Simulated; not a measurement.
At22+, 63 electrons, occupied as [Kr] 4d10 4f14 5s2 5p1. Method: scalar-relativistic Kohn-Sham, PBEsol, spin-polarised, spherical densities, finite nucleus; open shells are filled with parallel spins first (spin-orbit coupling, left out, can overturn this in heavy ions); Fermi nuclear charge, rms radius 5.5391 fm; computed with a radial shooting solver on a logarithmic mesh with Libxc functionals. Some entries of the table are withheld. Estimate them.

orbital  occ.  eigenvalue (eV)  <1/r> (bohr^-1)
1s up       1        -96377.35            107.2
1s down     1        -96377.09            107.2
2s up       1        -17919.13            25.21
2s down     1        -17918.99            25.21
2p up       3        -15331.27            21.86
2p down     3        -15331.06            21.86
3s up       1        -4770.675            9.344
3s down     1        -4770.510            9.344
3p up       3        -4035.726            8.381
3p down     3        -4035.541            8.381
3d up       5        -3319.827            7.844
3d down     5        -3319.646            7.844
4s up       1        -1516.653            4.062
4s down     1        -1516.344            4.063
4p up       3        -1274.232            3.641
4p down     3        -1273.882            3.642
4d up       5        -1004.205            3.297
4d down     5        -1003.780            3.299
4f up       7        -708.5523            2.961
4f down     7        -708.0412            2.964
5s up       1        -660.7620            1.927
5s down     1        -658.2912            1.930
5p up       1              (1)            1.743
5p down     0              (2)            1.745

Answer. 
(1) 5p up eigenvalue (eV): -577.6549
(2) 5p down eigenvalue (eV): -575.0158

Run time: the run behind this needed 0.31 s on one thread (processor not recorded).
